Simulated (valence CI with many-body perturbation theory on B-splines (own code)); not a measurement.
# Pa XXVII: E2, M1 decay

Method: relativistic CI+MBPT: five valence electrons over a frozen Dirac-Fock core [Kr] 4d10 4f14, a basis of 9 s, 9 p, 8 d, 6 f, 3 g, 1 h functions for each j, with the one-electron correlation potential Σ1, the two-electron term Σ2, the three-electron term Σ3, Breit, model QED; selected CI, second order for the rest (own B-spline code, finite nucleus).

No measured spectrum was set against this ion. As an estimate, large intervals hold to a few tenths of a per cent, small ones and those within an open d or f shell to about a per cent. The list stops below the first excitations out of the core.

Lines 1 to 12 of 12 in falling wavelength, among levels below 1142000 cm⁻¹, chosen from the decays that carry over 1 % of a level's rate. Wavelengths and rates use the calculated energies. Electric multipoles are in the length gauge, E1 and E2 with the static RPA response of the core. S is in atomic units (e²a₀⁴ for E2 and M2, e²a₀⁶ for E3), for M1 in squared Bohr magnetons. Weak lines are less certain than strong ones. Lines between different terms over intervals too small for the method are left out, as are lines whose strength nearly cancels.

Levels are named by their leading jj configuration (3d3/2^4 stands for four electrons in 3d with j = 3/2), which in mixed levels can hold well under half, so a name can repeat and another be missing.

| λ vac (Å) | Upper | Lower | Type | A (s⁻¹) | S (a.u.) |
| --- | --- | --- | --- | --- | --- |
| 208.8 | (5s^2 5p1/2 5p3/2^2) J=3/2 | (5s^2 5p1/2^2 5p3/2) J=3/2 | M1 | 2.02e+06 | 2.73e+00 |
| 208.8 | (5s^2 5p1/2 5p3/2^2) J=3/2 | (5s^2 5p1/2^2 5p3/2) J=3/2 | E2 | 5.70e+04 | 8.07e-02 |
| 206.5 | (5s^2 5p3/2^3) J=3/2 | (5s^2 5p1/2 5p3/2^2) J=1/2 | M1 | 5.10e+05 | 6.66e-01 |
| 206.5 | (5s^2 5p3/2^3) J=3/2 | (5s^2 5p1/2 5p3/2^2) J=1/2 | E2 | 7.43e+04 | 9.97e-02 |
| 198.1 | (5s^2 5p1/2 5p3/2^2) J=5/2 | (5s^2 5p1/2^2 5p3/2) J=3/2 | M1 | 3.52e+05 | 6.09e-01 |
| 198.1 | (5s^2 5p1/2 5p3/2^2) J=5/2 | (5s^2 5p1/2^2 5p3/2) J=3/2 | E2 | 2.31e+05 | 3.78e-01 |
| 193.3 | (5s^2 5p3/2^3) J=3/2 | (5s^2 5p1/2 5p3/2^2) J=5/2 | M1 | 6.06e+05 | 6.49e-01 |
| 193.3 | (5s^2 5p3/2^3) J=3/2 | (5s^2 5p1/2 5p3/2^2) J=5/2 | E2 | 4.27e+05 | 4.12e-01 |
| 185.9 | (5s^2 5p1/2 5p3/2^2) J=1/2 | (5s^2 5p1/2^2 5p3/2) J=3/2 | M1 | 1.26e+06 | 6.00e-01 |
| 185.9 | (5s^2 5p1/2 5p3/2^2) J=1/2 | (5s^2 5p1/2^2 5p3/2) J=3/2 | E2 | 2.20e+05 | 8.73e-02 |
| 184.1 | (5s^2 5p3/2^3) J=3/2 | (5s^2 5p1/2 5p3/2^2) J=3/2 | M1 | 2.54e+06 | 2.35e+00 |
| 184.1 | (5s^2 5p3/2^3) J=3/2 | (5s^2 5p1/2 5p3/2^2) J=3/2 | E2 | 9.49e+04 | 7.17e-02 |

Run time: the calculation behind this took 2.2 min on one thread of Arm Neoverse V1. The host was shared, so the time is rough.
